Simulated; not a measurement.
Reactions of C2H6FInO (`C[O][In]([CH3])[F]`).

Isolated molecules relaxed with PBE0-D4/def2-TZVP; ΔE leaves out vibrations. CCSD(T)/CBS is the MP2 limit (def2-TZVPP, def2-QZVPP) plus CCSD(T) − MP2 in def2-TZVPP, frozen cores. This one scheme is used for every species. Elements past krypton have def2 core potentials. For Ga, In outer-core shells are correlated without core-valence functions, which leaves a few kJ/mol of doubt a bond. Scalar relativity is left out up to krypton. Each species was taken in one conformer, which may not be the lowest.

(1) Order these by ΔE at CCSD(T)/CBS, lowest first. (Estimate.)
A. `C[O][In]([CH3])[F]` + CH₃NH₂ → `C[NH][In]([CH3])[F]` + CH₃OH
B. `C[O][In]([CH3])[F]` + `CC[SiH](N)[SiH3]` → `C[O][In]([CH3])[NH2]` + `CC[SiH](F)[SiH3]`
C. `C[O][In]([CH3])[F]` + `CC[Si]F` → `[CH3][In]([F])[F]` + `CC[Si]OC`
D. `C[O][In]([CH3])[F]` + H₂S → `C[O][In]([F])[SH]` + CH₄
E. `C[O][In]([CH3])[F]` + H₂ → `C[O][InH][CH3]` + H–F
F. `C[O][In]([CH3])[F]` + H–F → `C[O][In]([F])[F]` + CH₄
G. `C[O][In]([CH3])[F]` + `N[SiH2][GaH2]` → `CN[SiH2][GaH2]` + `[CH3][In]([OH])[F]`

Largest T1 diagnostic: 0.017, for `C[O][In]([F])[F]`.

Answers

(1) D (-90.9 kJ/mol), F (-37.7 kJ/mol), B (-26.6 kJ/mol), G (-16.9 kJ/mol), C (+1.3 kJ/mol), A (+18.4 kJ/mol), E (+55.7 kJ/mol).

Wall times of runs on species here: PBE0-D4/def2-TZVP vibrational analysis (20 runs), 0.15 s to 4.4 min each. They ran on 2 to 4 threads of various AMD EPYC, Arm Neoverse and Intel Xeon processors (where recorded), plus one NVIDIA H100 GPU for 4 of the runs. Some shared hosts and GPUs; development build.
